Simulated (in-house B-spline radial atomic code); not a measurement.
Orbital energies and mean radii along the 55-electron series, configuration [Kr] 4d10 4f9. The effective charge is n√(-2ε), a non-relativistic measure. Computed with an all-electron radial atomic-structure program (B-spline basis): non-relativistic Hartree-Fock, average of the configuration, point nuclei.

For ions that NIST doesn't list, the configuration is carried over from the isoelectronic series.

This level leaves out relativity, spin-orbit splitting included, which matters for heavy ions.

```csv
ion,Z,energy of 3d (Eh),mean radius of 3d (bohr),energy of 4d (Eh),mean radius of 4d (bohr),energy of 3s (Eh),mean radius of 3s (bohr),energy of 4p (Eh),mean radius of 4p (bohr),effective charge of 3d
Rf49+,104,-268.24,0.12091,-114.75,0.28515,-303.67,0.14823,-125.97,0.29559,69.486
Db50+,105,-276.02,0.11954,-118.67,0.28127,-311.88,0.14665,-130.06,0.29182,70.486
Sg51+,106,?,?,?,?,?,?,?,?,?
Bh52+,107,?,?,?,?,?,?,?,?,?
Hs53+,108,-300.02,0.11562,-130.79,0.27025,-337.22,0.14207,-142.69,0.28107,73.487
```

Problem. Fill in the row of Sg51+.

Solution. energy of 3d (Eh): -283.91; mean radius of 3d (bohr): 0.11821; energy of 4d (Eh): -122.65; mean radius of 4d (bohr): 0.27749; energy of 3s (Eh): -320.22; mean radius of 3s (bohr): 0.14509; energy of 4p (Eh): -134.21; mean radius of 4p (bohr): 0.28815; effective charge of 3d: 71.486.

Problem. Fill in the row of Bh52+.

Solution. energy of 3d (Eh): -291.91; mean radius of 3d (bohr): 0.1169; energy of 4d (Eh): -126.69; mean radius of 4d (bohr): 0.27382; energy of 3s (Eh): -328.66; mean radius of 3s (bohr): 0.14357; energy of 4p (Eh): -138.42; mean radius of 4p (bohr): 0.28456; effective charge of 3d: 72.487.

Problem. How does the screening of 3d change?

Solution. Z less the effective charge goes from 34.51 at Z = 104 to 34.51 at Z = 108.

Run times: 5 timed runs behind this took 0.05 to 0.09 s of wall time each (median 0.08 s), on one thread (processor not recorded).
